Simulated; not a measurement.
Species: the ytterbium ion Yb2+. Configuration: [Xe] 4f13 6p1 (not the ground configuration).

Calculated with a radial shooting solver on a logarithmic mesh with Libxc functionals: Dirac Kohn-Sham, Wu-Cohen GGA, spin-unpolarised, spherical densities, point nucleus; open shells fill j = l - 1/2 first.

Energy parts (eV):
part                      energy
total                 -382968.82
kinetic                425555.07
electron-nucleus      -949495.77
Hartree                148936.46
exchange-correlation    -7964.59

Orbitals (lengths in bohr, moments of r in powers of bohr; <r^-3> diverges for s and p1/2; r(max) is where P^2 peaks):
orbital  occ.  eigenvalue (eV)   r(max)  <r^-3>  small-component weight
1s1/2       2        -61188.10  0.01237       -                6.90e-02
2s1/2       2        -10381.62  0.07077       -                1.55e-02
2p1/2       2        -9903.599  0.05296       -                1.55e-02
2p3/2       4        -8856.430  0.05938   13470                1.42e-02
3s1/2       2        -2360.170   0.1997       -                5.03e-03
3p1/2       2        -2149.234   0.1875       -                4.97e-03
3p3/2       4        -1927.018   0.2008    2975                4.58e-03
3d3/2       4        -1567.870   0.1581   509.3                4.47e-03
3d5/2       6        -1519.329   0.1618   441.3                4.36e-03
4s1/2       2        -485.0498   0.4554       -                1.63e-03
4p1/2       2        -399.6930   0.4567       -                1.54e-03
4p3/2       4        -349.2287   0.4851   675.6                1.40e-03
4d3/2       4        -208.8048   0.4856   99.67                1.21e-03
4d5/2       6        -199.5986   0.4947   84.70                1.17e-03
4f5/2       6         -28.7104   0.4775   13.36                7.42e-04
4f7/2       7         -27.3150   0.4829   12.73                7.24e-04
5s1/2       2         -77.6695    1.063       -                3.37e-04
5p1/2       2         -53.9344    1.154       -                2.69e-04
5p3/2       4         -47.3020    1.239   87.21                2.33e-04
6p1/2       1         -13.2835    3.340       -                3.91e-05
6p3/2       0         -12.4864    3.544   10.82                3.58e-05

The highest occupied level is 6p1/2 at -13.284 eV. Summed over all electrons, <r^2> = 47.60 bohr^2, which gives a Langevin (diamagnetic) susceptibility term of -37.7 x 10^-6 cm^3/mol.

Run time: the run behind this took 0.28 s (wall time) on one thread (processor not recorded).
